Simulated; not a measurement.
Computed with an electronic-structure code on PBE0-D4/def2-TZVP structures; ΔE is electronic, products minus reactants. CCSD(T)/CBS adds triple-zeta CCSD(T) − MP2 to the extrapolated MP2 energy (def2 sets, frozen cores). Functionals use def2-TZVPP. Each species was taken in one conformer, which may not be the lowest.

`[CH3][Al-]1([CH3])[O]C=CC=[O+]1` + `OB(O)S` → `[CH3][Al]([CH3])[S]B(O)O` + `O=C/C=C\O`  (ligand exchange at the Al–O bond)

| level | ΔE (eV) |
| --- | --- |
| PBE-D4 | 1.20 |
| CCSD/CBS(def2) | 1.49 |

What does CCSD(T)/CBS give? (Estimate.)

The calculation gave: +1.41 eV. The listed levels differ from it by -0.21, 0.08 eV.

Largest T1 diagnostic among the species: 0.018.

The D4 term adds +0.04 eV with B3LYP and +0.02 eV with PBE0; it sums over pairs of atoms, weighted by their polarisabilities, and B3LYP, whose exchange is more repulsive, gets the larger term. In def2-TZVPP, CCSD(T) changes the Hartree–Fock value by −0.36 eV (the triples alone add −0.07 eV) and MP2 changes it by −0.42 eV.

B3LYP here is the variant with VWN-RPA as its local correlation; programs differ in this.

CCSD(T)/CBS has its own doubt, a few kJ/mol and more with outer-core shells, so smaller differences from it don't rank the levels.

Wall-clock times of runs on species here (7 to 17 atoms): PBE-D4/def2-TZVPP single point (4 runs), 2.3 to 2.8 s each on 2 to 4 threads, plus one NVIDIA H100 GPU for 2 of the runs; PBE0-D4/def2-TZVP vibrational analysis (2 runs), 84 to 88 s each on 2 threads. The processor was AMD EPYC 7R13 (where recorded). Some hosts and some GPUs were shared, so the times are rough. The program was a development build.
